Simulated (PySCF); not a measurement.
Relativistic terms along the 4-electron series

Hartree-Fock calculated with PySCF 2.14 for the closed shells 1s1/2, 2s1/2, each ion in its own even-tempered s, p basis with a Gaussian nucleus. DC is four-component Dirac-Coulomb; Gaunt and Breit enter at first order (for levels, after relaxing the spinors in their mean field); X2C-1e keeps the bare 1/r₁₂; QED is absent.

```
  ion  E(DC) (hartree)  DC − non-relativistic (hartree)  X2C-1e − DC (hartree)  Gaunt (hartree)  Breit (hartree)
  O⁴⁺          -68.314                         -0.05670               0.003405         0.006910         0.006823
Ca¹⁶⁺         -471.958                           -2.567                0.05976           0.1228           0.1206
Ga²⁷⁺        -1168.911                           -15.56                 0.2297           0.4756           0.4666
Tc³⁹⁺        -2304.555                           -60.09                 0.6314            1.310            1.284
Xe⁵⁰⁺        -3716.451                           -155.6                  1.297            2.670            2.615
Tb⁶¹⁺        -5521.767                           -342.1                  2.382            4.811            4.709
Os⁷²⁺        -7776.315                           -675.4                  4.097            7.996            7.820
Ra⁸⁴⁺       -10847.910                            -1306                  7.121            13.09            12.78
Lr⁹⁹⁺       -15857.106                            -2759                  14.07            22.90            22.34
```

Question: With what power of Z does each term grow between Z = 20 and Z = 103?

Answer: DC − non-relativistic: 4.26; X2C-1e − DC: 3.33; Gaunt: 3.19; Breit: 3.19. One-electron relativistic terms scale as Z⁴α² at low Z and faster as Zα grows; two-electron ones (picture change, Gaunt, Breit) as Z³α².

Cost: 9 timed runs behind this took 58 s to 2.9 min of wall time each (median 1.7 min), on one thread of various Arm Neoverse and Intel Xeon processors. The hosts were shared, so the times are rough.
